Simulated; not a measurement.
Isolated molecules relaxed with PBE0-D4/def2-TZVP; ΔE leaves out vibrations. CBS: MP2 limit from def2 TZ/QZ plus the TZ coupled-cluster correction, frozen cores. This one scheme is used for every species. Functionals use def2-TZVPP. B3LYP here is the variant with VWN-RPA as its local correlation; programs differ in this. For Ge outer-core shells are correlated without core-valence functions, which leaves a few kJ/mol of doubt a bond. Scalar relativity is left out up to krypton. One conformer a species, not always the lowest.

`[CH3][GeH]([OH])[BH]O` + BH₃ → `[BH2][GeH]([CH3])[OH]` + `BO`  (formal exchange of groups at a Ge–B bond)

```csv
level,ΔE (kJ/mol)
B2PLYP,-9.9
B3LYP,-11.1
```

Q: What does CCSD(T)/CBS give? (Best estimate.)

A: Computed: -9.4 kJ/mol. The listed levels differ from it by -0.5, -1.7 kJ/mol.

Largest T1 diagnostic among the species: 0.014.

In def2-TZVPP, CCSD(T) changes the Hartree–Fock value by +4.4 kJ/mol (the triples alone add +1.1 kJ/mol) and MP2 changes it by +5.2 kJ/mol.

CCSD(T)/CBS has its own doubt, a few kJ/mol and more with outer-core shells, so smaller differences from it don't rank the levels.

Wall-clock times of runs on species here (4 to 12 atoms): PBE0-D4/def2-TZVPP single point (4 runs), 0.45 to 3.5 s each; CCSD(T)/def2-TZVPP single point (4 runs), 0.85 s to 5.4 min each. They ran on 2 to 4 threads of Arm Neoverse V2 (where recorded). Some hosts were shared, so the times are rough. The program was a development build.
